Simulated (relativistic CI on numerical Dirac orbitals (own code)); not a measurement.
**Radial parameters of No⁺**

Computed by Dirac-Coulomb-Breit CI, orbitals from a KLI potential per configuration, model QED, valence Slater integrals scaled by 0.85, P86 correlation energy added to each configuration (own radial code, finite nucleus).

Slater integrals F^k, G^k are unscaled and averaged over j, outside the closed core [Rn]; ζ comes from projecting the Hamiltonian with its Breit term on Σ l·s of the shell.

- 5f¹⁴7p: ζ(7p) = 4810.7 cm⁻¹; <r>(7p) = 4.934, <r^2>(7p) = 27.42 (bohr units).
- 5f¹⁴6d: ζ(6d) = 397.68 cm⁻¹; <r>(6d) = 3.156, <r^2>(6d) = 12.06 (bohr units).
- 5f¹³7s²: ζ(5f) = 5249.2 cm⁻¹; <r>(5f) = 1.019, <r^2>(5f) = 1.266 (bohr units).

In this model ζ of a weakly bound d, f or g electron outside closed shells comes out too small, for d by up to a factor of two or three and at times with the wrong sign; that of an outer p electron is too small as well.

For a near-neutral ion this model can misplace configurations by up to about 10,000 cm⁻¹ (more where the count of f electrons changes) and terms by 10 to 25 % of their spread. Rates follow the energies as ν³ (E1, M1) or ν⁵ (E2), so they and the lifetimes can be off by large factors. The fine structure of a lone outer electron comes out too small, for d and f at times inverted, and misplaced configurations move strength between like terms.

Averages of the first 10 configurations, taken without configuration mixing, which lowers the lowest level and can move excited configurations by several eV; other configurations of the list can lie among them:

```
Configuration  Parity  States  Average energy above the lowest level (eV)
       5f¹⁴7s    even       2                                         0.0
       5f¹⁴7p     odd       6                                         4.1
       5f¹⁴6d    even      10                                         3.5
      5f¹³7s²     odd      14                                         3.9
       5f¹⁴7d    even      10                                         7.8
     5f¹³7s6d     odd     280                                         6.3
       5f¹⁴8s    even       2                                         6.7
       5f¹⁴8p     odd       6                                         8.1
     5f¹³7s7p    even     168                                         8.2
       5f¹⁴9s    even       2                                         9.0
```

Cost: the run behind this took 2.7 s of wall time on one thread of Intel Xeon Platinum 8488C (Sapphire Rapids). The host was shared with other jobs.
